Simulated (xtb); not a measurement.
xtb input (GFN2-xTB):

```bash
xtb mol.xyz --gfn 2 --ohess tight --chrg 1 --uhf 0
```
mol.xyz:
```
3

Sb     0.08290132    -0.06517435     0.92474057
F      0.73302160     1.22346409    -0.47540512
F     -0.77462231    -1.23172293    -0.47302365
```

Output:

```
           -------------------------------------------------
          |                Calculation Setup                |
           -------------------------------------------------

           -------------------------------------------------
          |                 G F N 2 - x T B                 |
           -------------------------------------------------

        Reference                      10.1021/acs.jctc.8b01176
      * Hamiltonian:
        H0-scaling (s, p, d)           1.850000    2.230000    2.230000
        zeta-weighting                 0.500000
      * Dispersion:
        s8                             2.700000
        a1                             0.520000
        a2                             5.000000
        s9                             5.000000
      * Repulsion:
        kExp                           1.500000    1.000000
        rExp                           1.000000
      * Coulomb:
        alpha                          2.000000
        third order                    shell-resolved
        anisotropic                    true
        a3                             3.000000
        a5                             4.000000
        cn-shift                       1.200000
        cn-exp                         4.000000
        max-rad                        5.000000

          ...................................................
          :                      SETUP                      :
          :.................................................:
          :  # basis functions                  18          :
          :  # atomic orbitals                  17          :
          :  # shells                            7          :
          :  # electrons                        18          :
          :  max. iterations                   250          :
          :  Hamiltonian                  GFN2-xTB          :
          :  restarted?                      false          :
          :  GBSA solvation                  false          :
          :  PC potential                    false          :
          :  electronic temp.          300.0000000     K    :
          :  accuracy                    1.0000000          :
          :  -> integral cutoff          0.2500000E+02      :
          :  -> integral neglect         0.1000000E-07      :
          :  -> SCF convergence          0.1000000E-05 Eh   :
          :  -> wf. convergence          0.1000000E-03 e    :
          :  Broyden damping             0.4000000          :
          :  net charge                          1          :
          :  unpaired electrons                  0          :
          ...................................................

 iter      E             dE          RMSdq      gap      omega  full diag
   1    -11.2100622 -0.112101E+02  0.262E+01    2.19       0.0  T
   2    -11.1982722  0.117900E-01  0.132E+01    3.12       1.0  T
   3    -10.6160244  0.582248E+00  0.122E+01    0.83       1.0  T
   4    -11.2070572 -0.591033E+00  0.355E+00    2.98       1.0  T
   5    -11.2242517 -0.171945E-01  0.142E+00    2.58       1.0  T
   6    -11.2227979  0.145382E-02  0.944E-01    2.27       1.0  T
[...]
It seems to be the C2v point group
     1  51 Sb   2.975 --     2 F    1.487     3 F    1.487
     2   9 F    1.566 --     1 Sb   1.487
     3   9 F    1.566 --     1 Sb   1.487
 ---------------------------------------------------------------------------

Topologies differ in total number of bonds
Writing topology from bond orders to xtbtopo.mol

molecular dipole:
                 x           y           z       tot (Debye)
 q only:        0.157      -0.124       1.758
   full:        0.217      -0.160       2.567       6.560
molecular quadrupole (traceless):
                xx          xy          yy          xz          yz          zz
 q only:       -1.478      -0.080      -1.543       0.404      -0.322       3.021
  q+dip:       -2.344      -0.727      -3.060       0.651      -0.505       5.404
   full:       -0.189      -2.618      -2.822       0.228      -0.248       3.010

           -------------------------------------------------
          |                Geometry Summary                 |
           -------------------------------------------------

      molecular mass/u    :      159.7565900
   center of mass at/Å    :        0.0574895      -0.0506104       0.5843202
  moments of inertia/u·Å² :        0.5564090E+02   0.6473408E+02   0.1203750E+03
rotational constants/cm⁻¹ :        0.3029719E+00   0.2604136E+00   0.1400427E+00

           -------------------------------------------------
          |               Frequency Printout                |
           -------------------------------------------------
 projected vibrational frequencies (cm⁻¹)
eigval :       -0.00    -0.00    -0.00     0.00     0.00     0.00
eigval :      181.64   436.00   455.48
 reduced masses (amu)
   1: 71.56   2: 61.44   3: 99.19   4: 39.13   5: 41.25   6: 72.12   7: 28.16   8: 32.14
   9: 34.28
 IR intensities (km·mol⁻¹)
   1:  4.02   2:  8.28   3:  6.95   4:  5.74   5:  1.90   6:  6.89   7: 11.03   8: 44.51
   9: 29.52
 Raman intensities (Ä⁴*amu⁻¹)
   1:  0.00   2:  0.00   3:  0.00   4:  0.00   5:  0.00   6:  0.00   7:  0.00   8:  0.00
   9:  0.00
 output can be read by thermo (or use thermo option).
 writing <g98.out> molden fake output.
 recommended (thermochemical) frequency scaling factor: 1.0
           -------------------------------------------------
          |             Thermodynamic Functions             |
           -------------------------------------------------

c2v symmetry found (for desy threshold:  0.10E+00) used in thermo

          ...................................................
          :                      SETUP                      :
          :.................................................:
          :  # frequencies                           3      :
          :  # imaginary freq.                       0      :
          :  linear?                             false      :
          :  only rotor calc.                    false      :
          :  symmetry                              c2v      :
          :  rotational number                       2      :
          :  scaling factor                  1.0000000      :
          :  rotor cutoff                   50.0000000 cm⁻¹ :
          :  imag. cutoff                  -20.0000000 cm⁻¹ :
          :.................................................:

    mode    ω/cm⁻¹     T·S(HO)/kcal·mol⁻¹    T·S(FR)/kcal·mol⁻¹   T·S(vib)
   ------------------------------------------------------------------------
       1    181.64    -0.68918 ( 99.43%)    -0.67406 (  0.57%)    -0.68909
   ------------------------------------------------------------------------

   temp. (K)  partition function   enthalpy   heat capacity  entropy
                                   cal/mol     cal/K/mol   cal/K/mol   J/K/mol
 298.15  VIB   2.19                  706.100      4.600      3.930
         ROT  0.252E+05              888.752      2.981     23.117
         INT  0.552E+05             1594.852      7.581     27.047
         TR   0.195E+28             1481.254      4.968     41.096
         TOT                        3076.1058    12.5493    68.1430   285.1102

       T/K    H(0)-H(T)+PV         H(T)/Eh          T*S/Eh         G(T)/Eh
Note: The following floating-point exceptions are signalling: IEEE_UNDERFLOW_FLAG IEEE_DENORMAL
normal termination of xtb
   ------------------------------------------------------------------------
    298.15    0.490209E-02    0.734685E-02    0.323769E-01   -0.250301E-01
   ------------------------------------------------------------------------

         :::::::::::::::::::::::::::::::::::::::::::::::::::::
         ::                  THERMODYNAMIC                  ::
         :::::::::::::::::::::::::::::::::::::::::::::::::::::
         :: total free energy         -11.254183854988 Eh   ::
         ::.................................................::
         :: total energy              -11.229153775411 Eh   ::
         :: zero point energy           0.002444759485 Eh   ::
         :: G(RRHO) w/o ZPVE           -0.027474839062 Eh   ::
         :: G(RRHO) contrib.           -0.025030079577 Eh   ::
         :::::::::::::::::::::::::::::::::::::::::::::::::::::

optimized geometry written to: xtbopt.xyz

           -------------------------------------------------
          | TOTAL ENERGY              -11.229153775411 Eh   |
          | TOTAL ENTHALPY            -11.221806929312 Eh   |
          | TOTAL FREE ENERGY         -11.254183854988 Eh   |
          | GRADIENT NORM               0.000353655410 Eh/α |
          | HOMO-LUMO GAP               2.900300706295 eV   |
           -------------------------------------------------

------------------------------------------------------------------------
------------------------------------------------------------------------
 total:
 SCF:
 ANC optimizer:
 analytical hessian:
```
